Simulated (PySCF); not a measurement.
Computed shifts of a molecule C3H5NOSi, B3LYP/pcSseg-1 in PySCF, GIAO, gas phase, atoms alike by connectivity averaged where their shifts nearly agree, in ppm (number of nuclei): ¹⁵N: 310.3 (1). ¹³C: 245.0 (1), 121.0 (1), -2.4 (1). ²⁹Si: -51.3 (1). ¹H: 12.21 (1), 4.66 (2), 1.93 (2). References: ¹⁵N against NH3 (σ = 265.5 ppm); ¹³C against TMS (σ = 181.3 ppm); ²⁹Si against TMS (σ = 338.7 ppm); ¹⁷O against H2O (σ = 333.8 ppm); ¹H against TMS (σ = 31.68 ppm), references at their B3LYP-D3(BJ)/def2-TZVP geometries, non-relativistic. Coordinates come from a B3LYP-D3(BJ)/def2-SVP optimisation. One conformer was computed; it need not be the lowest.

**Question.** Which molecule gave these data?
A) O=C[C@H]1N=C[SiH2]1
B) N#C/C=C\O[SiH3]
C) O=C1CN=C[SiH2]1
D) N#CC[SiH2]C=O

**Answer.** D, N#CC[SiH2]C=O
